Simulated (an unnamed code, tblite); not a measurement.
Forces on GaMe2(NH2) (C2H8GaN) at its B3LYP-D4/def2-SVP geometry. Charge 0, multiplicity 1.

The xTB rows come from tblite.

GFN1-xTB (tblite), largest force 0.73 eV/Å:

```xyz
12
positions Å, forces eV/Å
C     1.551   -0.188   -1.115    0.357   -0.050   -0.241
C    -0.376   -0.454    1.826   -0.069   -0.107    0.419
Ga   -0.110    0.061   -0.067    0.151   -0.084    0.090
N    -1.527    0.835   -0.924   -0.567    0.309   -0.342
H     1.464    0.234   -2.129    0.200   -0.144    0.179
H     1.789   -1.261   -1.207    0.075    0.238   -0.079
H     2.405    0.293   -0.610   -0.069   -0.124   -0.222
H    -1.406   -0.262    2.164    0.269   -0.111    0.101
H     0.312    0.111    2.477   -0.203   -0.173    0.002
H    -0.156   -1.525    1.972   -0.094    0.218    0.123
H    -1.514    1.148   -1.889   -0.219   -0.018    0.279
H    -2.432    1.007   -0.499    0.171    0.046   -0.309
```

GFN2-xTB (tblite), largest force 0.76 eV/Å:

```
C 0.633 -0.109 -0.391
C -0.085 -0.192 0.727
Ga -0.469 0.255 -0.284
N 0.096 -0.053 0.059
H 0.070 -0.113 0.228
H 0.009 0.280 -0.019
H -0.159 -0.140 -0.176
H 0.258 -0.065 -0.032
H -0.199 -0.179 -0.096
H -0.068 0.270 0.038
H -0.160 0.006 0.149
H 0.073 0.043 -0.202
```

PBE-D4/def2-TZVP (unnamed code), largest force 0.27 eV/Å:

```
C 0.079 -0.009 -0.061
C -0.021 -0.023 0.100
Ga 0.180 -0.101 0.108
N -0.207 0.112 -0.123
H 0.002 -0.035 0.088
H -0.022 0.093 0.011
H -0.076 -0.042 -0.041
H 0.091 -0.015 -0.035
H -0.062 -0.053 -0.061
H -0.018 0.098 -0.017
H 0.036 -0.015 0.000
H 0.018 -0.012 0.031
```

Wall times with 12 atoms in the input: PBE-D4/def2-TZVP single point in the unnamed code, 3.5 s on 2 threads, on Arm Neoverse V1. The hosts were shared with other jobs. The unnamed code was a development build.
